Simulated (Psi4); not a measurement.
Here is a job for Psi4.
```
memory 2 GB

molecule {
0 1
  O    -0.02311961    0.70996455   -0.01256427
  O     0.02311961   -0.70996455    0.01256427
  H     0.91389752    0.94248526   -0.03262698
  H    -0.91389752   -0.94248526    0.03262698
}

set basis 6-311++g**

energy('svwn')
print_variables()
```

### Question
What does this run give for the number of basis functions, total energy, dipole moment?

### Answer

```
Property                          Value
-------------------------  ------------
number of basis functions            58
total energy               -150.8708 Eh
dipole moment                    0.00 D
```

The dipole vanishes by symmetry, since this input holds hydrogen peroxide in the planar trans form (C2h). That form is a saddle point between twisted minima; the equilibrium molecule is skewed (C2) and polar.
